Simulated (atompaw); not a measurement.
## What one change does to a pseudopotential (neptunium, PAW (atompaw))

| Item | Value |
| --- | --- |
| Element | Np |
| Generator | atompaw 4.2.0.5 |
| Type | PAW |
| Functional | PBEsol |
| Relativity | scalar-relativistic |
| Frozen core | [Xe] 4f14 5d10 |
| Valence charge | 15 |
| Reference configuration | 5f4 6s2 6p6 6d1.5 7s1.5 7p0 |
| Partial waves | 6s (bound): rc 1.70 bohr; 7s (bound): rc 2.50 bohr; 6p (bound): rc 3.00 bohr; 7p (bound, empty): rc 3.00 bohr; 6d (bound): rc 3.00 bohr; 6d channel at 1.2 Ry: rc 3.00 bohr; 5f (bound): rc 3.00 bohr; 5f channel at 1.1 Ry: rc 3.00 bohr |
| Local potential | troulliermartins scheme with l = 4 at 0 Ry, radius 2.35 bohr |
| Core correction | smooth core density matched at 2.95 bohr |
| Augmentation charge | sinc compensation charge, radius 2.35 bohr; PAW radius 3.00 bohr; waves and projectors: modrrkj vanderbiltortho |

All-electron outer shells of the reference configuration (PBEsol, scalar-relativistic, ld1.x):

```json
{"shell": "5p", "level (eV)": "-216.85", "outermost node (bohr)": "0.40", "outermost maximum (bohr)": "0.69"}
{"shell": "5d", "level (eV)": "-104.18", "outermost node (bohr)": "0.42", "outermost maximum (bohr)": "0.78"}
{"shell": "6s", "level (eV)": "-49.56", "outermost node (bohr)": "0.76", "outermost maximum (bohr)": "1.32"}
{"shell": "6p", "level (eV)": "-23.60", "outermost node (bohr)": "0.87", "outermost maximum (bohr)": "1.58"}
{"shell": "7s", "level (eV)": "-4.17", "outermost node (bohr)": "1.71", "outermost maximum (bohr)": "3.42"}
{"shell": "5f", "level (eV)": "-3.86", "outermost node (bohr)": "0.43", "outermost maximum (bohr)": "1.02"}
{"shell": "6d", "level (eV)": "-2.05", "outermost node (bohr)": "1.05", "outermost maximum (bohr)": "2.38"}
{"shell": "7p", "level (eV)": "-1.05", "outermost node (bohr)": "2.18", "outermost maximum (bohr)": "4.98"}
```

Change: local potential troulliermartins scheme with l = 4 at 0 Ry, radius 2.78 bohr.

Cutoffs: the cutoffs (Ry, on a coarse ladder) from which the occupation-weighted sum of valence levels, in a spherical-Bessel basis at the reference potential, stays within 10 and 1 mRy of its value at 400 Ry; they do not see the model core or the augmentation charge, which bear on the density cutoff.

What does the change do?

The potential gets neither clearly harder nor softer (15 Ry and 30 Ry → 15 Ry and 30 Ry); the bound ghosts move from d, p to p; the range in which the d phases agree widens (upper end -0.1 → 1.4). A state that the projectors do not describe sees the local part alone, so a deeper or shallower local part can create or remove a ghost.

```tsv
quantity	base	changed
cutoff, loose	15 Ry	15 Ry
cutoff, tight	30 Ry	30 Ry
bound ghosts	p, d	p
s: phases at 3.02 bohr within 0.05 rad from the reference energy up to (Ry; the scan ends near 5)	3.6	3.2
p: phases at 3.02 bohr within 0.05 rad from the reference energy up to (Ry; the scan ends near 5)	1.2	1.1
d: phases at 3.02 bohr within 0.05 rad from the reference energy up to (Ry; the scan ends near 5)	-0.1	1.4
f: phases at 3.02 bohr within 0.05 rad from the reference energy up to (Ry; the scan ends near 5)	-0.3	-0.3
lowest overlap eigenvalue by channel	s 0.32, p 0.92, d 1.00, f 1.00	s 0.42, p 0.92, d 1.00, f 1.00
```

 A true bound ghost makes a file unfit for plane-wave use even where its test errors are small: the radial tests pick states by their node count and pass the ghost by. The cutoffs see the waves, projectors and local potential, not the compensation charge or the core.

Of two timed runs behind this, the shorter took 26 s of wall time and the longer 27 s, on one thread (processor not recorded). Launch command: `atompaw < Np.input > Np.log`.
